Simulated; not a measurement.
Species: Ga3+. Configuration: [Ar] 3d10.

Method: Dirac Kohn-Sham, revPBE, spin-unpolarised, spherical densities, finite nucleus; Fermi nuclear charge, rms radius 3.9973 fm; computed with a radial shooting solver on a logarithmic mesh with Libxc functionals.

Energy parts (hartree):
part                       energy
total                 -1942.04579
kinetic                1980.63533
electron-nucleus      -4651.28645
Hartree                 803.57728
exchange-correlation    -74.97195

Orbitals (lengths in bohr, moments of r in powers of bohr; <r^-3> diverges for s and p1/2):
| orbital | occ. | eigenvalue (hartree) | <r^4> | <r^-3> | <1/r> | <r^2> | small-component weight |
|---|---|---|---|---|---|---|---|
| 1s1/2 | 2 | -377.1120 | 0.00002598 | - | 31.31 | 0.003177 | 1.26e-02 |
| 2s1/2 | 2 | -47.60078 | 0.005428 | - | 6.886 | 0.05589 | 2.41e-03 |
| 2p1/2 | 2 | -42.27235 | 0.003842 | - | 6.844 | 0.04355 | 2.40e-03 |
| 2p3/2 | 4 | -41.25589 | 0.004086 | 860.7 | 6.669 | 0.04506 | 2.36e-03 |
| 3s1/2 | 2 | -6.67747 | 0.3896 | - | 2.191 | 0.4904 | 5.44e-04 |
| 3p1/2 | 2 | -4.95489 | 0.4932 | - | 2.061 | 0.5315 | 4.94e-04 |
| 3p3/2 | 4 | -4.82193 | 0.5250 | 113.5 | 2.019 | 0.5483 | 4.82e-04 |
| 3d3/2 | 4 | -1.93448 | 1.496 | 12.14 | 1.678 | 0.7871 | 3.53e-04 |
| 3d5/2 | 6 | -1.91717 | 1.537 | 11.81 | 1.667 | 0.7977 | 3.50e-04 |

The highest occupied level is 3d5/2 at -52.169 eV. The electron density at the nucleus is 2.824e+04 e/bohr^3.

Run time: the run behind this took 0.07 s (wall time) on one thread of Arm Neoverse V2. The host was shared, so the time is rough.
